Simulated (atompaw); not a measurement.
## LDA (PW92) PAW (atompaw) dataset for praseodymium, scalar-relativistic all-electron reference.

Pr, PAW, made with atompaw 4.2.0.5 (LDA (PW92), scalar-relativistic). Core [Kr] 4d10, reference 4f3 5s2 5p6 5d0 6s2 6p0. Waves: 5s (bound): rc 2.80 bohr; 6s (bound): rc 3.00 bohr; 5p (bound): rc 2.40 bohr; 6p (bound, empty): rc 2.75 bohr; 5d (bound, empty): rc 3.00 bohr; 5d channel at 0.15 Ry: rc 3.00 bohr; 4f (bound): rc 1.65 bohr; 4f channel at 0.75 Ry: rc 1.65 bohr. Local part: bessel scheme, radius 2.25 bohr. Core correction: smooth core density matched at 1.70 bohr. Augmentation charge: sinc compensation charge, radius 2.30 bohr; PAW radius 3.00 bohr; waves and projectors: custom polynom2 7 10 vanderbiltortho.

All-electron outer shells of the reference configuration (LDA (PW92), scalar-relativistic, ld1.x):

| shell | level (eV) | outermost node (bohr) | outermost maximum (bohr) |
| --- | --- | --- | --- |
| 4p | -214.74 | 0.32 | 0.60 |
| 4d | -110.40 | 0.30 | 0.64 |
| 5s | -39.14 | 0.74 | 1.35 |
| 5p | -21.54 | 0.79 | 1.53 |
| 6s | -3.59 | 1.81 | 3.80 |
| 5d | -2.15 | 0.91 | 2.30 |
| 4f | -1.43 | – | 0.69 |
| 6p | -1.29 | 2.18 | 5.13 |

Results:

| Quantity | Value |
| --- | --- |
| Cutoffs needed | 160 Ry and 300 Ry (the cutoffs (Ry, on a coarse ladder) from which the occupation-weighted sum of valence levels, in a spherical-Bessel basis at the reference potential, stays within 10 and 1 mRy of its value at 400 Ry) |
| Ghost test | no extra level below or beside the all-electron valence levels (s, p, d, f tested) (spherical-Bessel basis up to 400 Ry, 20 bohr box) |
| Lowest eigenvalue of the overlap operator | 0.37 (p channel) |
| Overlap eigenvalues printed by atompaw (projector basis) | 0.529, 0.886, 1.85, 4.71, 4.07e+03, 9.6e+03, 1.38e+04, 2.72e+04 |
| Share of each valence orbital outside the PAW sphere | 5s 1 %, 6s 84 %, 5p 4 %, 6p 95 %, 5d 49 %, 4f 4 % |

Generation and tests took about 33 s on one core of a shared server CPU.
